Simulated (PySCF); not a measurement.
Correlation energy of Bi (bismuth, neutral)

[Xe] 4f14 5d10 6s1 6p4, high-spin 4P determinant (an excited configuration). Calculation: PySCF 2.14, in aug-cc-pwCVTZ-PP with ECP60MDF; a scalar-relativistic core potential. Frozen: 5s2 5p6 5d10; 5 electrons correlated.

| level | correlation energy (mhartree) |
| --- | --- |
| CCSD | -50.32 |
| (T) | -15.24 |
| CCSD(T) | -65.56 |

Diagnostics: T1 = 0.018, D1 = 0.0404, largest double amplitude 0.421.

Question: Is a single reference adequate?

Answer: Not fully. Spin-orbit coupling is strong in this species (close to jj coupling), so the high-spin LS determinant is a model state, not a physical level. A double-excitation amplitude exceeds 0.15, a sign of near-degeneracy.

Spin-orbit coupling is strong in this species, so the high-spin LS determinant is a model state.
